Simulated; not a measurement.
CH6FGeSb (`F[CH]([GeH3])[SbH2]`). The species carries charge 0 and has multiplicity 1. Sb takes the def2 core potential.

Cartesian coordinates in Å:
```
F -1.477 0.462 1.479
C -0.240 0.421 0.836
Ge 0.005 -1.344 -0.008
Sb -0.131 2.125 -0.534
H 0.532 0.587 1.595
H -0.095 -2.459 1.049
H -1.086 -1.535 -1.071
H 1.393 -1.369 -0.666
H -0.454 1.195 -1.934
H 1.554 1.916 -0.747
```

Problem. List the harmonic frequencies (cm⁻¹, unscaled) at PBE0-D4/def2-TZVP. (Estimate.)

Solution. Computed: 90, 111, 131, 215, 238, 398, 516, 555, 618, 698, 731, 819, 836, 871, 880, 1025, 1062, 1299, 1948, 1961, 2142, 2161, 2170, 3066.

Problem. Is this a minimum?

Solution. Yes, all 24 modes are real.

Problem. Give the ideal-gas thermochemistry at 298.15 K and 1 bar (rigid rotor, harmonic oscillator; point group C1, symmetry number 1).

Solution. Zero-point energy 146.8 kJ/mol; H(298) − E = 168.8 kJ/mol; entropy 372.6 J/(mol·K), of which translation 176.8, rotation 122.0, vibration 73.9; G(298) − E = 57.7 kJ/mol. Modes under 100 cm⁻¹ are hindered rotations or soft bends, so the harmonic entropy is rough.

Problem. And at 400, 500, 600, 800 and 1000 K?

Solution. 
```json
{"T (K)": "400", "H − E (kJ/mol)": "181.4", "S (J/mol/K)": "408.7", "G − E (kJ/mol)": "17.9"}
{"T (K)": "500", "H − E (kJ/mol)": "195.5", "S (J/mol/K)": "440.2", "G − E (kJ/mol)": "-24.6"}
{"T (K)": "600", "H − E (kJ/mol)": "211.1", "S (J/mol/K)": "468.6", "G − E (kJ/mol)": "-70.1"}
{"T (K)": "800", "H − E (kJ/mol)": "245.5", "S (J/mol/K)": "517.9", "G − E (kJ/mol)": "-168.9"}
{"T (K)": "1000", "H − E (kJ/mol)": "283.0", "S (J/mol/K)": "559.8", "G − E (kJ/mol)": "-276.7"}
```

Wall-clock times of runs on this molecule (10 atoms): PBE0-D4/def2-TZVP relaxation, 33 s; PBE0-D4/def2-TZVP vibrational analysis, 2.2 min. They ran on 4 threads (processor not recorded). The program was a development build.
